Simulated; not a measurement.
Q: Coherent X-ray form factor from a spherical all-electron density. Method: scalar-relativistic Kohn-Sham, r2SCAN, spin-unpolarised, spherical densities, finite nucleus; meta-GGA in the generalised Kohn-Sham scheme; Fermi nuclear charge, rms radius of each element as measured or else 0.836 A^(1/3) + 0.57 fm; computed with a radial shooting solver on a logarithmic mesh with Libxc functionals.

sin(theta)/lambda (1/angstrom)  f0 (electrons)
0.05                                    60.926
0.1                                     60.704
0.15                                    60.338
0.2                                     59.830
0.25                                    59.188
0.3                                     58.416
0.4                                     56.522
0.5                                     54.225
0.6                                     51.612
0.8                                     45.808
1                                       39.809
1.25                                    32.855
1.5                                     27.066
2                                       19.382

The species is in the configuration that NIST lists as its ground one. Which atom or ion scatters so?

A: The einsteinium ion Es38+, [Kr] 4d10 4f14 5s1. Extrapolating in s^2 from the first two rows gives f0(0) = 61.0, near the electron count 61; among species with that count, the fall with angle is slower the higher Z, and the table is that of Z = 99; from so few rows the species is fixed only to a neighbour or two.

The run behind this took 0.14 s of wall time on one thread (processor not recorded).
